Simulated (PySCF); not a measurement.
**U⁸⁷⁺: ionisation energy**

U⁸⁷⁺ [He] 2s2 2p1 [2p1/2^1, M_J = 1/2] → U⁸⁸⁺ [He] 2s2, as a difference of total energies. All numbers are calculated (PySCF 2.14, the two-component X2C-1e Hamiltonian, in an even-tempered Gaussian basis (16 s from 88 bohr⁻², ratio 2.4; 13 p from 110 bohr⁻², ratio 2.4; 5 d from 360 bohr⁻², ratio 2.6; 4 f from 540 bohr⁻², ratio 2.6)). Correlated levels: nothing frozen; the 20 highest virtual spinors dropped. "Screened" scales the spin-orbit matrix elements by Boettger's factors to mimic the two-electron term; Breit and QED terms are absent.

```json
{"method": "GHF (spin-free)", "ionisation energy (eV)": "28635.0"}
{"method": "GMP2 (spin-free)", "ionisation energy (eV)": "28635.3"}
{"method": "GHF (screened spin-orbit)", "ionisation energy (eV)": "31682.6"}
{"method": "GMP2 (screened spin-orbit)", "ionisation energy (eV)": "31679.5"}
```

**Question.** How much does correlation contribute at GMP2 (screened spin-orbit)?

**Answer.** 31679.5 − (31682.6) = -3.1 eV, measured against GHF (screened spin-orbit).

For this ion Breit and QED terms and the two-electron picture change, all absent here, outweigh the correlation shift from GHF to GMP2.

The spin-free rows lack the spin-orbit shift.

For comparison: 31640 ± 250 eV (theoretical estimate listed by NIST; NIST Atomic Spectra Database, ionization energies).
